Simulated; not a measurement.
Reactions of CH₂SeTe (`[Se]=C[TeH]`).

Program: an electronic-structure code. Geometries: PBE0-D4/def2-TZVP. ΔE: electronic, gas phase. CBS: MP2 limit from def2 TZ/QZ plus the TZ coupled-cluster correction, frozen cores. This one scheme is used for every species. DFT in def2-TZVPP. Elements past krypton have def2 core potentials. For As, I, In, Se, Te outer-core shells are correlated without core-valence functions, which leaves a few kJ/mol of doubt a bond. Scalar relativity is left out up to krypton. One conformer a species, not always the lowest.

```json
{"reaction": "`[Se]=C[TeH]` + `[CH3][In]([OH])[F]` → `[CH3][In]([F])[TeH]` + `OC=[Se]`", "r2SCAN-D4 (kJ/mol)": "-89", "ωB97M-V (kJ/mol)": "-94", "PBE-D4 (kJ/mol)": "-86", "HF/CBS(def2) (kJ/mol)": "-110"}
{"reaction": "`[Se]=C[TeH]` + propane → `CC(C)[TeH]` + `C=[Se]`", "r2SCAN-D4 (kJ/mol)": "44", "ωB97M-V (kJ/mol)": "25", "PBE-D4 (kJ/mol)": "44", "HF/CBS(def2) (kJ/mol)": "24"}
{"reaction": "`[Se]=C[TeH]` + H₂ → H₂Te + `C=[Se]`", "r2SCAN-D4 (kJ/mol)": "-10", "ωB97M-V (kJ/mol)": "-33", "PBE-D4 (kJ/mol)": "-5", "HF/CBS(def2) (kJ/mol)": "-65"}
{"reaction": "`[Se]=C[TeH]` + PH₃ → `P[TeH]` + `C=[Se]`", "r2SCAN-D4 (kJ/mol)": "-24", "ωB97M-V (kJ/mol)": "-40", "PBE-D4 (kJ/mol)": "-24", "HF/CBS(def2) (kJ/mol)": "-53"}
{"reaction": "`[Se]=C[TeH]` + `N[AsH2]` → `N[AsH][TeH]` + `C=[Se]`", "r2SCAN-D4 (kJ/mol)": "-63", "ωB97M-V (kJ/mol)": "-74", "PBE-D4 (kJ/mol)": "-64", "HF/CBS(def2) (kJ/mol)": "-83"}
{"reaction": "`[Se]=C[TeH]` + HCl → `ClC=[Se]` + H₂Te", "r2SCAN-D4 (kJ/mol)": "37", "ωB97M-V (kJ/mol)": "30", "PBE-D4 (kJ/mol)": "36", "HF/CBS(def2) (kJ/mol)": "30"}
{"reaction": "`[Se]=C[TeH]` + `O=CO` → `O=C(O)[TeH]` + `C=[Se]`", "r2SCAN-D4 (kJ/mol)": "22", "ωB97M-V (kJ/mol)": "13", "PBE-D4 (kJ/mol)": "23", "HF/CBS(def2) (kJ/mol)": "14"}
{"reaction": "`[Se]=C[TeH]` + `CBN` → `CB(N)[TeH]` + `C=[Se]`", "r2SCAN-D4 (kJ/mol)": "-41", "ωB97M-V (kJ/mol)": "-56", "PBE-D4 (kJ/mol)": "-38", "HF/CBS(def2) (kJ/mol)": "-63"}
{"reaction": "`[Se]=C[TeH]` + `FCI` → `[TeH]CI` + `FC=[Se]`", "r2SCAN-D4 (kJ/mol)": "2", "ωB97M-V (kJ/mol)": "-11", "PBE-D4 (kJ/mol)": "1", "HF/CBS(def2) (kJ/mol)": "-5"}
```

Task: Give the CCSD(T)/CBS values in the same order. (Best estimate.)

Result: the program gave: -76, 23, -22, -36, -71, 42, 18, -56, -7 kJ/mol.

Largest T1 diagnostic: 0.017, for `OC=[Se]`.

Wall-clock times of runs on species here (2 to 12 atoms): PBE-D4/def2-TZVPP single point (22 runs), 0.1 to 3.2 s each; PBE0-D4/def2-TZVPP single point (22 runs), 0.05 to 4 s each; B97M-V/def2-TZVPP single point (21 runs), 0.15 to 14 s each; wB97M-V/def2-TZVPP single point (22 runs), 0.15 to 16 s each; CCSD(T)/def2-TZVPP single point (22 runs), 0.1 s to 4.6 min each; PBE0-D4/def2-TZVP vibrational analysis (21 runs), 0.15 s to 3 min each. They ran on 2 to 4 threads of various AMD EPYC, Arm Neoverse and Intel Xeon processors (where recorded). Some hosts were shared, so the times are rough. The program was a development build.
